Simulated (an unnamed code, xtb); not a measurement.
One start, two levels: C2H9FSi2 (intended: SMILES C[C@H](F)[SiH2][SiH3]), bond Si5-H14 stretched by 1.4 A.

```xyz
14

C     -1.1000     1.0870    -0.8577
C      0.2168     1.3198    -0.1269
F      0.9369     2.3060    -0.7756
Si     1.2451    -0.2468    -0.0700
Si     0.2244    -1.7958     1.1759
H     -1.7084     0.3238    -0.3277
H     -1.6785     2.0341    -0.8914
H     -0.9117     0.7489    -1.8991
H      0.0111     1.6498     0.9132
H      1.4407    -0.7596    -1.4342
H      2.5536     0.0574     0.5273
H      0.0077    -1.2646     2.5296
H      1.0661    -2.9992     1.2461
H     -2.3036    -2.4611    -0.0094
```
Charge 0, spin multiplicity 1.

With GFN2-xTB in xtb the first stationary point (minimum) lies 72.0 kcal/mol below the start; the intended bonds are there; point group C1.

Task: What does PBE-D3(BJ)/def2-TZVP, restricted in the unnamed code give from the same start?

Result: The same connectivity: the first stationary point (minimum) lies 80.2 kcal/mol below the start; the intended bonds are there; point group C1.
Bond lengths (Å): C1–C2 1.517, C1–H6 1.101, C1–H7 1.100, C1–H8 1.099, C2–F3 1.424, C2–Si4 1.919, C2–H9 1.105, Si4–Si5 2.349, Si4–H10 1.498, Si4–H11 1.496, Si5–H12 1.498, Si5–H13 1.496, Si5–H14 1.498; angles (°): C2–C1–H6 110.2, C2–C1–H7 110.5, C2–C1–H8 111.2, H6–C1–H7 108.2, H6–C1–H8 108.2, H7–C1–H8 108.5, C1–C2–F3 108.8, C1–C2–Si4 114.6, C1–C2–H9 110.2, F3–C2–Si4 107.5, F3–C2–H9 106.1, Si4–C2–H9 109.4, C2–Si4–Si5 110.3, C2–Si4–H10 108.5 (the first ones only). PBE-D3(BJ): Another start of this set ends 62.6 kcal/mol lower at this level (C[Si@H](F)C[SiH3]; C1). Bonds are judged by distance (1.2 times the sum of covalent radii, 1.32 for bridging hydrogen, 1.5 where pieces are held stiffly; atoms across a flat four-ring of two O, N, S or halogen bridges, and doubly bridged s-block atoms, are not joined).
